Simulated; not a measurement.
Species: AgF (charge 0, singlet). SMILES: [Ag][F]
Coordinates optimised at B3LYP-D3(BJ)/def2-TZVP:
```
Ag
F 1 1.9969
```

Wanted: vertical ionisation energy to the doublet, in eV. Set-up: no spin-orbit coupling; open shells spin-unrestricted; each state is the SCF solution reached for its charge and spin; def2 sets with scalar-relativistic core potentials past Kr; STO-3G and 3-21G all-electron and non-relativistic. First-principles rows: single points at B3LYP-D3(BJ) geometries.

| species | coefficient | E at B3LYP/STO-3G, Eh | E at wB97M-V/def2-TZVPD, Eh |
|---|---|---|---|
| charge 1, doublet | +1 | -5246.58538 | -246.38303 |
| charge 0, singlet | -1 | -5246.80867 | -246.77645 |

 1 Eh = 27.2114 eV.

Question: Work the quantity out at each level.

Answer: 
- B3LYP/STO-3G: the sum of coefficient times E is 0.22329 Eh, or 6.076 eV. Result: 6.08 eV.
- wB97M-V/def2-TZVPD: the sum of coefficient times E is 0.39342 Eh, or 10.706 eV. Result: 10.71 eV.
